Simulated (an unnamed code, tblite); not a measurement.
Removing an electron: CdMe(CN) (C₂H₃CdN). Total charge 0; singlet. Geometry: PBE-D4/def2-SVP. The unnamed code, gas phase; energy differences of separate SCF runs; the oxidised species was run as a doublet alone.

Cartesian coordinates in Å:
```
Cd -0.325 -0.226 -0.451
C 0.809 0.566 1.128
H 1.877 0.297 1.006
H 0.448 0.163 2.094
H 0.719 1.669 1.145
C -1.448 -1.012 -2.018
N -2.079 -1.457 -2.904
```

In the def2 sets Cd takes a core potential; there is no spin–orbit coupling. The xTB rows come from tblite.

```csv
level,−HOMO (eV),vertical IE (eV),−LUMO (eV),HOMO–LUMO gap (eV)
GFN1-xTB,10.72,13.65,5.94,4.78
GFN2-xTB,9.92,13.32,5.59,4.32
PBE-D4/def2-TZVP,7.29,10.24,1.90,5.40
r2SCAN-D4/def2-TZVP,7.54,10.30,1.64,5.90
PBE0-D4/def2-TZVP,8.49,10.54,1.15,7.34
```

  Raw xTB energy differences between charge states are shifted by several eV; the methods need an empirical correction for them.

The unnamed code was a development build.
